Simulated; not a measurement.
## Molecular dynamics of C3H10O3Si

The input (input.yaml):

```yaml
crystal:
  periodic: [false, false, false]
  atoms:
    - { symbol: Si, position_ang: [-0.093182, -0.274697, 0.170515] }
    - { symbol: H, position_ang: [0.382201, -0.454864, 1.532308] }
    - { symbol: O, position_ang: [1.121082, 0.147492, -0.957561] }
    - { symbol: C, position_ang: [2.158835, -0.881754, -1.014318] }
    - { symbol: H, position_ang: [1.773536, -1.876736, -1.332512] }
    - { symbol: H, position_ang: [2.908624, -0.556553, -1.763069] }
    - { symbol: H, position_ang: [2.691952, -1.022895, -0.045936] }
    - { symbol: O, position_ang: [-1.1955, 1.023867, 0.237138] }
    - { symbol: C, position_ang: [-1.743846, 1.31866, -1.089651] }
    - { symbol: H, position_ang: [-2.293723, 0.459626, -1.536301] }
    - { symbol: H, position_ang: [-2.461547, 2.154886, -0.972987] }
    - { symbol: H, position_ang: [-0.967086, 1.636635, -1.820345] }
    - { symbol: O, position_ang: [-0.800556, -1.708441, -0.450589] }
    - { symbol: C, position_ang: [-1.764899, -2.268356, 0.494479] }
    - { symbol: H, position_ang: [-1.324474, -2.503373, 1.490649] }
    - { symbol: H, position_ang: [-2.645046, -1.608256, 0.669797] }
    - { symbol: H, position_ang: [-2.142571, -3.217841, 0.064784] }
basis:
  gaussian: { orbitals: STO-3G }
hamiltonian:
  xc: b3lyp
  dispersion: d4
md:
  timestep: 0.5
  n_steps: 250
  ensemble: nve_milne
  temperature: 1500.0
  initial_velocities: maxwell_boltzmann
  seed: 434250
```

Command:

```bash
$ dft run input.yaml --threads 1 --pin off --max-ram 2048MiB --backend cpu --events-out ev --progress --plain --runs-dir out
```

It starts from a relaxed structure.

Output, in part (step lines, the closing report, with atoms numbered from 0):

```
md step     0: t =     0.00 fs  T =  1500.0 K  F+E_penalty+E_count = -17079.38384351 eV  E_kin = 2.908350 eV  conserved = -17076.47549353 eV  (22 SCF iters)
[... lines left out ...]
Total energy: -17078.10174433 eV, -627.6086631510 hartree
Atom 0 at    -0.074848    -0.215385     0.215015 Å, force    -0.686313    -4.012725     0.167630 eV/Å
Atom 1 at     0.045332    -0.528824     1.691494 Å, force     0.343492     0.608038    -1.158061 eV/Å
Atom 2 at     1.255344     0.139901    -0.756128 Å, force     0.838680    -0.395040    -0.347780 eV/Å
Atom 3 at     2.210691    -0.978574    -0.980890 Å, force    -1.015428     0.742911     0.466454 eV/Å
Atom 4 at     3.065319    -0.470508    -1.431628 Å, force     0.723371    -0.180009    -0.371597 eV/Å
Atom 5 at     2.527849    -1.478499    -0.053424 Å, force     0.275954     0.002637     0.486910 eV/Å
Atom 6 at     1.854413    -1.797853    -1.639687 Å, force    -0.275774     0.267150    -0.285212 eV/Å
Atom 7 at    -1.114319     1.035082     0.146637 Å, force    -3.074935     2.783070    -1.675944 eV/Å
Atom 8 at    -1.979257     1.345669    -1.071336 Å, force     1.668246     0.613448     1.099334 eV/Å
Atom 9 at    -2.318470     0.589479    -1.716475 Å, force    -0.261176    -3.515180    -0.700775 eV/Å
Atom 10 at    -2.955830     1.754772    -0.784439 Å, force     0.182512     0.975448     0.857207 eV/Å
Atom 11 at    -1.522672     1.958507    -1.880462 Å, force     0.544308     1.009030     1.052609 eV/Å
Atom 12 at    -0.800355    -1.646759    -0.567076 Å, force    -0.405941    -0.002777     2.205442 eV/Å
Atom 13 at    -1.790106    -2.358368     0.371863 Å, force     1.335936     0.144505    -0.413145 eV/Å
Atom 14 at    -1.498474    -3.417601     0.595177 Å, force     0.361005     0.294380    -0.632238 eV/Å
Atom 15 at    -2.007391    -1.978314     1.408744 Å, force     0.223446     0.699366    -0.808561 eV/Å
Atom 16 at    -2.714204    -2.405209    -0.210078 Å, force    -0.777383    -0.034252     0.057729 eV/Å
Dipole moment:     0.020961    -0.150702     0.081547 e Å
```

The steps, from the saved trajectory:

| time (fs) | T (K) | potential energy less start (eV) | conserved less start (meV/atom) |
| --- | --- | --- | --- |
| 0 | 1500 | 0.000 | 0.00 |
| 4 | 776 | 1.404 | -0.02 |
| 8 | 464 | 2.007 | -0.06 |
| 12 | 833 | 1.294 | -0.02 |
| 16 | 1005 | 0.959 | -0.03 |
| 20 | 880 | 1.201 | -0.03 |
| 24 | 590 | 1.763 | -0.02 |
| 28 | 871 | 1.219 | -0.05 |
| 32 | 829 | 1.300 | -0.04 |
| 36 | 595 | 1.755 | -0.01 |
| 40 | 990 | 0.989 | -0.05 |
| 44 | 801 | 1.355 | -0.03 |
| 48 | 574 | 1.794 | -0.01 |
| 52 | 740 | 1.473 | -0.02 |
| 56 | 746 | 1.461 | -0.03 |
| 60 | 752 | 1.450 | -0.04 |
| 64 | 732 | 1.490 | -0.01 |
| 68 | 818 | 1.322 | -0.03 |
| 72 | 761 | 1.432 | -0.05 |
| 76 | 636 | 1.675 | -0.02 |
| 80 | 984 | 1.001 | -0.04 |
| 84 | 858 | 1.244 | -0.04 |
| 88 | 617 | 1.712 | -0.02 |
| 92 | 768 | 1.418 | -0.04 |
| 96 | 835 | 1.288 | -0.03 |
| 100 | 735 | 1.483 | -0.02 |
| 104 | 664 | 1.620 | -0.02 |
| 108 | 841 | 1.278 | -0.02 |
| 112 | 945 | 1.076 | -0.02 |
| 116 | 689 | 1.572 | -0.02 |
| 120 | 777 | 1.401 | -0.02 |
| 124 | 850 | 1.261 | -0.03 |

The run went to its last step. The conserved energy stayed within 0.17 meV per atom of its start (net change -0.03 meV per atom), so the integration is sound. Over the second half the temperature averaged 0.52 of the 1500 K drawn at the start: a run that starts near a minimum puts about half its kinetic energy into the potential. A run of 0.12 ps of so small a system gives no equilibrium averages. Limits of this set-up: minimal basis.

The same pairs are bonded in the first frame and the last. Pairs count as bonded within 1.25 times the sum of covalent radii (0.12 Å more for H–H).

Last frame:

```xyz
17
Properties=species:S:1:pos:R:3
Si -0.075 -0.215 0.215
H 0.045 -0.529 1.692
O 1.255 0.140 -0.756
C 2.211 -0.979 -0.981
H 3.065 -0.470 -1.432
H 2.528 -1.478 -0.053
H 1.854 -1.798 -1.640
O -1.114 1.035 0.147
C -1.979 1.346 -1.071
H -2.318 0.590 -1.716
H -2.956 1.755 -0.784
H -1.523 1.958 -1.881
O -0.800 -1.647 -0.567
C -1.790 -2.358 0.372
H -1.498 -3.418 0.595
H -2.007 -1.978 1.409
H -2.714 -2.405 -0.210
```

The run took 20 min on 1 thread of Arm Neoverse V1, with other jobs on the host, peak memory 0.14 GiB.
